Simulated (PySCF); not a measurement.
Compound: C3H7ClGeO2.
Bonds: Cl1–C2, C2–Ge3, Ge3–O4, O4–C5, C5–C6, C6–O7, Ge3–O7. Hydrogens: H8, H9 on C2; H10 on Ge3; H11, H12 on C5; H13, H14 on C6.

Computed with PySCF at PBE0/pcSseg-1 and B3LYP/def2-SVPD, non-relativistic, on one gas-phase PBE0-D3(BJ)/def2-SVP geometry that isn't relaxed in the solvent. The solvent is an IEF-PCM continuum (van der Waals radii × 1.2). The model holds no explicit solvent molecules, cavitation or dispersion. Spin–orbit coupling is left out although an atom past zinc is present.

Gas phase at PBE0/pcSseg-1: HOMO -7.86 eV, LUMO 0.22 eV, dipole 1.88 D.

What does the continuum do to the energy, the frontier levels and the dipole at PBE0/pcSseg-1 in cyclohexane and acetonitrile?

| solvent | ε | E(solvent) − E(gas) (kcal/mol) | polarisation term (kcal/mol) | distortion of the solute (kcal/mol) | HOMO (eV) | LUMO (eV) | dipole (D) |
| --- | --- | --- | --- | --- | --- | --- | --- |
| cyclohexane | 2.017 | -2.51 | -2.61 | 0.10 | -7.80 | 0.29 | 2.10 |
| acetonitrile | 35.69 | -6.24 | -6.92 | 0.68 | -7.76 | 0.36 | 2.45 |

Polarisation term: ½ Σ q·V over the induced surface charges. Distortion: the rise of the solute's own energy as its density leaves the gas-phase optimum. From cyclohexane to acetonitrile the lowering changes by a factor 2.49, Onsager's factor (ε − 1)/(2ε + 1) by 2.37 and ε itself by 17.7.

Which radius a makes the point-dipole formula ΔE = −[(ε − 1)/(2ε + 1)]·μ²/a³ give the value in acetonitrile, with the gas-phase dipole?

μ = 0.740 au and |ΔE| = 0.00995 Eh give a = 1.58 Å; the farthest nucleus lies 3.83 Å from the centroid of the nuclei, so such a sphere wouldn't even hold the nuclei. The formula assumes a rigid point dipole at the centre of a sphere.

Which Hirshfeld charges (PBE0/pcSseg-1) respond most in acetonitrile (means over atoms taken as equivalent)?

| atoms | environment | gas (e) | solvent (e) | change |
| --- | --- | --- | --- | --- |
| Cl1 | alkyl chlorine | -0.068 | -0.089 | -0.021 |
| O4/O7 | oxygen bonded to C and Ge | -0.262 | -0.278 | -0.016 |
| H8/H9 | methylene hydrogen | +0.054 | +0.064 | +0.010 |
| H11/H13 | methylene hydrogen | +0.040 | +0.046 | +0.006 |
| C2 | sp3 C–Cl carbon | -0.117 | -0.111 | +0.006 |
| H12/H14 | methylene hydrogen | +0.041 | +0.046 | +0.005 |
| H10 | Ge–H hydrogen | -0.048 | -0.044 | +0.004 |
| Ge3 | germanium bonded to C, 2 O and H | +0.514 | +0.515 | +0.001 |

How do the nuclear quadrupole coupling constants eQVzz/h respond in acetonitrile?

| nucleus | Q (barn) | gas (MHz) | solvent (MHz) | η gas | η solvent |
| --- | --- | --- | --- | --- | --- |
| 35Cl at Cl1 | -0.0817 | -80.10 | -77.16 | 0.02 | 0.02 |
| 73Ge at Ge3 | -0.196 | -82.10 | -83.83 | 0.39 | 0.42 |
| 17O at O4 | -0.0256 | -10.20 | -10.01 | 0.77 | 0.79 |
| 17O at O7 | -0.0256 | -10.12 | -9.93 | 0.78 | 0.80 |

Gas phase at B3LYP/def2-SVPD: HOMO -7.67 eV, LUMO -0.35 eV, dipole 1.63 D.

What does the continuum do to the energy, the frontier levels and the dipole at B3LYP/def2-SVPD in acetonitrile?

| solvent | ε | E(solvent) − E(gas) (kcal/mol) | polarisation term (kcal/mol) | distortion of the solute (kcal/mol) | HOMO (eV) | LUMO (eV) | dipole (D) |
| --- | --- | --- | --- | --- | --- | --- | --- |
| acetonitrile | 35.69 | -5.94 | -6.72 | 0.78 | -7.57 | -0.21 | 2.26 |

How does the static polarisability (B3LYP/def2-SVPD, frozen core, with the continuum's full static response) change?

```json
{"medium": "gas", "isotropic (au)": "84.6", "principal values (au)": "69.9, 75.5, 108.4", "⟨r²⟩ of the electrons (bohr²)": "1435.0"}
{"medium": "acetonitrile", "isotropic (au)": "111.9", "principal values (au)": "95.5, 104.7, 135.6", "⟨r²⟩ of the electrons (bohr²)": "1435.2"}
```

The isotropic value in acetonitrile is 1.32 times the gas-phase one; no cavity-field correction is applied. ⟨r²⟩ is taken about the centre of nuclear charge.

Time: 15 s; peak memory 1.1 GiB. Hardware: one thread, AMD EPYC 9R45 (x86_64), no GPU (shared host). This is the whole shielding run at PBE0/pcSseg-1 in acetonitrile, SCF included.
